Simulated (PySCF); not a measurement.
Unrelated species, one level of theory. Method used: TDDFT CAM-B3LYP/def2-SVPD, vertical, gas phase, core orbitals frozen in the response in PySCF. Geometries: PBE0-D3(BJ)/def2-SVP; one conformer of each isolated species. Triplets are in the Tamm–Dancoff approximation. Relativistic effects are left out although some hold elements past zinc.

Problem. Rank by computed lowest singlet excitation energy, lowest first.
A. `CCc1csc2cnccc12`
B. `O=CO[C@@H]1CC[C@H]2O[C@@H]12`
C. `N#[C][GeH2][GeH2][SiH3]`
D. `C[N](C=O)[GeH2][AsH2]`

Solution. A (4.69 eV), D (5.71 eV), B (5.92 eV), C (6.78 eV).

```tsv
SMILES	S1 (eV)	HOMO (eV)	LUMO (eV)	f (S1)	T1 (eV)	S1 mainly
CCc1csc2cnccc12	4.69	-7.74	-0.26	0.113	3.43	H→L (87%)
C[N](C=O)[GeH2][AsH2]	5.71	-8.43	0.50	0.001	4.98	H-2→L+2 (30%)
O=CO[C@@H]1CC[C@H]2O[C@@H]12	5.92	-9.49	0.99	0.001	–	H-1→L (70%)
N#[C][GeH2][GeH2][SiH3]	6.78	-9.51	0.13	0.064	5.79	H→L+3 (39%)
```

H and L stand for HOMO and LUMO; a dash means that no computed state gives the value.

Run times: 4 timed runs behind this (TDDFT CAM-B3LYP/def2-SVPD; inputs of 12 to 20 atoms) took 55 s to 5.1 min of wall time each, on 1 to 2 threads of Intel Xeon 6975P-C (where recorded). Some hosts were shared with other jobs, which can slow a run.
